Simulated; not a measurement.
Reactions of C4H10S, SMILES `CC(C)CS`.

Gas-phase electronic energies from the program, PBE0-D4/def2-TZVP geometries. CBS: MP2 limit from def2 TZ/QZ plus the TZ coupled-cluster correction, frozen cores. This one scheme is used for every species, atoms too. DFT in def2-TZVPP. B3LYP here is the variant with VWN-RPA as its local correlation; programs differ in this. No spin–orbit coupling; open shells (•) take unrestricted orbitals. Spin–orbit coupling would lower the free atoms: a little for C, S. Bonds to Ge, Mg are less sure, by a few kJ/mol each and by 10 to 20 or more in all where they break to atoms, as the def2 sets lack core-valence functions. Scalar relativity is left out up to krypton. One conformer a species, not always the lowest.

```csv
reaction,MP2/CBS(def2) (kcal/mol),PBE-D4 (kcal/mol),B3LYP-D4 (kcal/mol)
`CC(C)CS` → `[CH2]` (triplet) + `CC(C)S`,107.1,105.0,101.7
`CC(C)CS` + `C[NH][GeH]([OH])[Cl]` → `C[NH][GeH]([Cl])[O]C` + `CCCS`,16.8,13.7,12.6
`CC(C)CS` + `[SiH3]BN[SiH3]` → `CN([SiH3])B[SiH3]` + `CCCS`,10.0,8.0,8.3
`CC(C)CS` + HCl → `CC(C)CCl` + H₂S,2.2,1.6,1.2
`CC(C)CS` + `O[SiH2]O` → `O[SiH2]OCS` + `CCC`,14.1,9.0,8.6
`CC(C)CS` → 4 C• + 10 H• + S•,1371.0,1382.7,1360.1
`CC(C)CS` + `[OH][MgH]` → `CC(C)[O][MgH]` + CH₃SH,11.9,8.2,7.4
```

(1) Give the CCSD(T)/CBS values in the same order. (Estimate.)

Largest T1 diagnostic: 0.014, for `[SiH3]BN[SiH3]`.

Answers

(1) The calculation gave: 104.0, 15.4, 9.4, 1.7, 12.3, 1360.6, 9.6 kcal/mol.

Wall-clock times of runs on species here (2 to 15 atoms): PBE-D4/def2-TZVPP single point (17 runs), 0.2 to 24 s each on 2 to 4 threads, plus one NVIDIA H100 GPU for 2 of the runs; PBE0-D4/def2-TZVP vibrational analysis (10 runs), 1.5 s to 5 min each on 2 to 4 threads. They ran on various AMD EPYC, Arm Neoverse and Intel Xeon processors (where recorded). Some hosts and some GPUs were shared, and the program was a development build.
